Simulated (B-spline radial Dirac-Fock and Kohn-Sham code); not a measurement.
# Auger decay of the 3p3/2 hole in Fr⁶⁺

System: francium as Fr⁶⁺ in the configuration [Xe] 4f14 5d10 6s2 6p1.

These are calculated numbers from a radial finite-basis atomic code; the model is independent-particle rates on relativistic LDA orbitals of the hole state (multipoles up to L = 3, Coulomb Auger matrix elements, transition energies from Dirac-Fock). Kinetic energies are configuration averages from the vacuum level; the two-hole energies are estimated from single-hole states.

```
transition  kinetic energy (eV)  width (meV)  share (%)
   M3-M4N6                149.9          209        2.2
   M3-M4N7                156.0          302        3.1
   M3-M5N6                283.2         2560       26.4
   M3-M5N7                292.5         3120       32.1
   M3-M5O1                323.8          264        2.7
   M3-M5O2                381.1          268        2.8
   M3-M5O3                418.8          306        3.1
   M3-N3N5               2136.1          240        2.5
   M3-N3N7               2454.5          201        2.1
   M3-N6N7               3035.7          201        2.1
```

Coster-Kronig rates are the weakest part of this model and often come out 1.5 to 2.5 times too large. The listed channels hold 79 % of the non-radiative rate. Summed by principal shells, of 9.71 eV in all: MMN 63.7 %, MNN 17.8 %, MMO 13.6 %, MNO 3.6 %, MMP 0.9 %, MOO 0.2 %.
